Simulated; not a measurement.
Reaction: BSiH3F2 (SMILES FB(F)[SiH3]) → BSiH3F (SMILES F[B][SiH3], doublet) + F (doublet) (the B-F bond breaks)
Each species at its own B3LYP-D3(BJ)/def2-TZVP minimum.

Property: bond dissociation energy (electronic), in kcal/mol. Radicals and triplets start from unrestricted determinants; spin-orbit coupling is neglected. CBS(X,Y): correlation extrapolated as X^-3, Hartree-Fock from the larger set. A bracket is a step between two methods taken in the basis named. Functionals run without relativity, which enters their misses. Double hybrids freeze cores in their MP2 part. '+ core + X2C': CCSD(T) terms for core correlation (cc-pwCVTZ, 1s frozen past Ne) and scalar relativity (cc-pVTZ-DK).

CCSD(T)/CBS(cc-pV(T+d)Z,cc-pV(Q+d)Z) + [CCSDT(Q) - CCSD(T)]/cc-pV(D+d)Z + core + X2C gives 172.3 kcal/mol.

Problem. How far off this value is PBE/def2-TZVPD, in which direction, and which of these levels come nearer: r2SCAN/def2-TZVPD, B3LYP/def2-TZVPD, PBE0/def2-TZVPD, wB97M-V/def2-TZVPD, B2PLYP/def2-TZVPD, CCSD(T)/CBS(cc-pV(T+d)Z,cc-pV(Q+d)Z) + core + X2C?

Solution. PBE gives 169.9 kcal/mol, 2.4 kcal/mol below it. Differences of the others: r2SCAN/def2-TZVPD -5.8; B3LYP/def2-TZVPD -6.1; PBE0/def2-TZVPD -6.7; wB97M-V/def2-TZVPD -1.4; B2PLYP/def2-TZVPD -3.8; CCSD(T)/CBS(cc-pV(T+d)Z,cc-pV(Q+d)Z) + core + X2C -0.1 kcal/mol. Nearer than PBE: wB97M-V/def2-TZVPD, CCSD(T)/CBS(cc-pV(T+d)Z,cc-pV(Q+d)Z) + core + X2C.
